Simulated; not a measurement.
Species: the scandium ion Sc3+. Configuration: [He] 2s2 2p4 3s2 3p6 4s2 (not the ground configuration).

Calculated with a radial shooting solver on a logarithmic mesh with Libxc functionals: scalar-relativistic Kohn-Sham, PBEsol, spin-polarised, spherical densities, point nucleus; open shells are filled with parallel spins first.

Energy parts (hartree):
part                       energy
total                  -729.57610
kinetic                 735.33785
electron-nucleus      -1686.57125
Hartree                 255.46862
exchange-correlation    -33.81131

Orbitals (lengths in bohr, moments of r in powers of bohr; r(max) is where P^2 peaks; r(90%) holds 90 % of the orbital's charge):
1s up: occ. 1; eigenvalue (hartree) -167.5833; <r^2> 0.007176; r(90%) 0.130; <r^4> 0.0001323; r(max) 0.04785
1s down: occ. 1; eigenvalue (hartree) -167.3417; <r^2> 0.007157; r(90%) 0.130; <r^4> 0.0001316; r(max) 0.04781
2s up: occ. 1; eigenvalue (hartree) -21.88607; <r^2> 0.1300; r(90%) 0.514; <r^4> 0.02930; r(max) 0.2777
2s down: occ. 1; eigenvalue (hartree) -21.46712; <r^2> 0.1315; r(90%) 0.517; <r^4> 0.03013; r(max) 0.2785
2p up: occ. 3; eigenvalue (hartree) -19.05895; <r^2> 0.1052; r(90%) 0.479; <r^4> 0.02228; r(max) 0.2250
2p down: occ. 1; eigenvalue (hartree) -18.57157; <r^2> 0.1070; r(90%) 0.483; <r^4> 0.02319; r(max) 0.2261
3s up: occ. 1; eigenvalue (hartree) -4.15161; <r^2> 1.046; r(90%) 1.41; <r^4> 1.705; r(max) 0.8487
3s down: occ. 1; eigenvalue (hartree) -4.11016; <r^2> 1.060; r(90%) 1.42; <r^4> 1.751; r(max) 0.8546
3p up: occ. 3; eigenvalue (hartree) -3.32246; <r^2> 1.120; r(90%) 1.48; <r^4> 2.064; r(max) 0.8517
3p down: occ. 3; eigenvalue (hartree) -3.27753; <r^2> 1.142; r(90%) 1.50; <r^4> 2.144; r(max) 0.8603
4s up: occ. 1; eigenvalue (hartree) -1.17731; <r^2> 6.485; r(90%) 3.44; <r^4> 60.58; r(max) 2.218
4s down: occ. 1; eigenvalue (hartree) -1.17051; <r^2> 6.549; r(90%) 3.46; <r^4> 61.76; r(max) 2.231

The highest occupied level is 4s down at -31.851 eV. The density falls to 0.001 e/bohr^3 at r = 3.84 bohr.

Timing: the calculation behind this took 0.17 s of wall time on one thread (processor not recorded).
